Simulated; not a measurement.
Species: neutral dysprosium. Configuration: [Xe] 4f10 6s2.

All-electron calculation, scalar-relativistic Kohn-Sham, PBE, spin-unpolarised, spherical densities, finite nucleus; Fermi nuclear charge, rms radius 5.2218 fm. Program: a radial shooting solver on a logarithmic mesh with Libxc functionals.

Energy parts (hartree):
total: -12156.1758
kinetic: 13112.4159
electron-nucleus: -29746.7578
Hartree: 4741.1442
exchange-correlation: -262.9782

Orbitals (lengths in bohr, moments of r in powers of bohr):
orbital  occ.  eigenvalue (hartree)   <1/r>
1s          2             -1971.626   74.55
2s          2             -328.3349   17.33
2p          6             -291.3575   16.09
3s          2             -73.08461   6.376
3p          6             -61.72964   5.976
3d         10             -47.12151   5.668
4s          2             -14.45477   2.688
4p          6             -10.71635   2.465
4d         10              -5.62337   2.173
4f         10              -0.11440   1.552
5s          2              -1.79736   1.017
5p          6              -0.93170  0.8438
6s          2              -0.13768  0.3042

The highest occupied level is 4f at -3.113 eV. The electron density at the nucleus is 7.776e+05 e/bohr^3 (large components only).

The calculation behind this took 0.16 s on one thread (processor not recorded).
